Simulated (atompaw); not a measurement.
## Plane-wave convergence, PAW (atompaw) potential for La (Z = 57)

| Item | Value |
| --- | --- |
| Element | lanthanum |
| Generator | atompaw 4.2.0.5 |
| Type | PAW |
| Functional | PBE |
| Relativity | scalar-relativistic |
| Frozen core | [Kr] 4d10 |
| Valence charge | 11 |
| Reference configuration | 4f0 5s2 5p6 5d1 6s1.5 6p0 (charge +0.5) |
| Partial waves | 5s (bound): rc 2.80 bohr; 6s (bound): rc 2.05 bohr; 5p (bound): rc 2.40 bohr; 6p (bound, empty): rc 2.80 bohr; 5d (bound): rc 2.80 bohr; 5d channel at -0.1 Ry: rc 2.80 bohr; 4f (bound, empty): rc 0.85 bohr; 4f channel at 1.75 Ry: rc 0.85 bohr |
| Local potential | ultrasoft scheme with l = 4 at 0 Ry, radius 1.85 bohr |
| Core correction | smooth core density matched at 2.45 bohr |
| Augmentation charge | besselshape compensation charge, radius 2.10 bohr; PAW radius 2.80 bohr; waves and projectors: custom polynom gramschmidtortho |

The pseudo-atom Hamiltonian at the reference potential is diagonalised in spherical Bessel functions j_l(qr) that vanish at 20 bohr, with q² up to the cutoff. All-electron valence levels (Ry): 5s -3.0650, 6s -0.4370, 5p -1.8502, 6p -0.2428, 5d -0.4184, 4f -0.5234.

Problem. How do the lowest levels (Ry) of each channel move with the cutoff, and are there ghosts?

Solution.

```json
{"cutoff (Ry)": "8", "s #1": "-4.7159", "s #2": "-3.0606", "s #3": "-0.4363", "p #1": "-1.8234", "p #2": "-0.2421", "d #1": "-0.4126", "f #1": "0.0058", "Σ f·Δε (mRy)": "175.8"}
{"cutoff (Ry)": "10", "s #1": "-6.0534", "s #2": "-3.0638", "s #3": "-0.4364", "p #1": "-1.8459", "p #2": "-0.2426", "d #1": "-0.4177", "f #1": "0.0056", "Σ f·Δε (mRy)": "29.4"}
{"cutoff (Ry)": "12", "s #1": "-6.8103", "s #2": "-3.0647", "s #3": "-0.4367", "p #1": "-1.8495", "p #2": "-0.2426", "d #1": "-0.4182", "f #1": "0.0055", "Σ f·Δε (mRy)": "4.9"}
{"cutoff (Ry)": "15", "s #1": "-7.2592", "s #2": "-3.0649", "s #3": "-0.4369", "p #1": "-1.8497", "p #2": "-0.2427", "d #1": "-0.4182", "f #1": "0.0054", "Σ f·Δε (mRy)": "3.0"}
{"cutoff (Ry)": "18", "s #1": "-7.6012", "s #2": "-3.0649", "s #3": "-0.4369", "p #1": "-1.8499", "p #2": "-0.2427", "d #1": "-0.4184", "f #1": "0.0053", "Σ f·Δε (mRy)": "1.7"}
{"cutoff (Ry)": "21", "s #1": "-7.6955", "s #2": "-3.0650", "s #3": "-0.4369", "p #1": "-1.8500", "p #2": "-0.2427", "d #1": "-0.4184", "f #1": "0.0052", "Σ f·Δε (mRy)": "0.7"}
{"cutoff (Ry)": "25", "s #1": "-7.7325", "s #2": "-3.0650", "s #3": "-0.4369", "p #1": "-1.8501", "p #2": "-0.2427", "d #1": "-0.4184", "f #1": "0.0051", "Σ f·Δε (mRy)": "0.2"}
{"cutoff (Ry)": "30", "s #1": "-7.7442", "s #2": "-3.0650", "s #3": "-0.4370", "p #1": "-1.8501", "p #2": "-0.2428", "d #1": "-0.4184", "f #1": "0.0050", "Σ f·Δε (mRy)": "0.1"}
{"cutoff (Ry)": "400", "s #1": "-7.7454", "s #2": "-3.0650", "s #3": "-0.4370", "p #1": "-1.8501", "p #2": "-0.2428", "d #1": "-0.4184", "f #1": "-0.5233", "Σ f·Δε (mRy)": "0.0"}
```

Result: ghost state, extra bound levels that the all-electron valence spectrum of the same l lacks: s at -105.4 eV (a true bound ghost makes a file unfit for plane-wave use); 10 mRy is reached at 12 Ry and 1 mRy at 21 Ry.

The cutoffs count occupied waves only; the empty 4f level needs 160 Ry at the loose tolerance.

Run time: the atompaw run behind this took 7 s (wall time) on one thread (processor not recorded).
